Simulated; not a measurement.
Problem. Charge is removed step by step from the 4f down level of Hg2+, starting from [Xe] 4f(up 7, down 7) 5d10. Level of theory: scalar-relativistic Kohn-Sham, PBE, spin-polarised, spherical densities, finite nucleus; Fermi nuclear charge, rms radius 5.4648 fm (a radial shooting solver on a logarithmic mesh with Libxc functionals). At the starting occupation the eigenvalue is -115.07 eV. Estimate the energy to remove one whole electron from this level, the eigenvalue at the end, and how far E(n) bends from a straight line.

Solution. Delta-SCF 128.49 eV; final eigenvalue -142.22 eV; the deviation from the straight line is -3.394 eV at 0.5 electron removed, the largest on the grid computed. Slater's transition state (half an electron removed) gives 128.35 eV. Integrating minus the eigenvalue over the occupation (Janak's theorem) gives 128.45 eV. In this scalar-relativistic scheme the density is built from large components alone, so the theorem holds only approximately. The mean slope of the eigenvalue, de/dn, is 27.2 eV per electron.

Cost: 9 timed runs behind this needed 0.35 s of wall time each, on one thread (processor not recorded).
